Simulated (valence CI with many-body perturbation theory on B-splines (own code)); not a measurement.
# Which ion has this spectrum?

A relativistic CI+MBPT calculation for an atom or ion with 84 electrons gives these levels (cm⁻¹):

```tsv
J	Parity	E	g
2	even	0.0	1.38
0	even	10873	
1	even	31670	1.50
2	even	37678	1.12
0	even	76101	
2	odd	103227	1.63
2	odd	104636	1.09
1	odd	104724	1.19
3	odd	106227	1.27
1	odd	107012	1.36
0	odd	107247	
4	odd	108226	1.33
2	odd	108917	1.33
3	odd	118576	1.11
```

The energies are calculated, with errors of perhaps 200 cm⁻¹, more in some levels.

Q: Which is it?
A. Fr3+
B. Rn2+
C. Po
D. Ac5+

A: B. Rn2+, ground level (6s^2 6p1/2^2 6p3/2^2) J=2.

The run behind this needed 29 min of wall time on one thread of Intel Xeon at 2.3 GHz. The host was shared, so the time is rough.
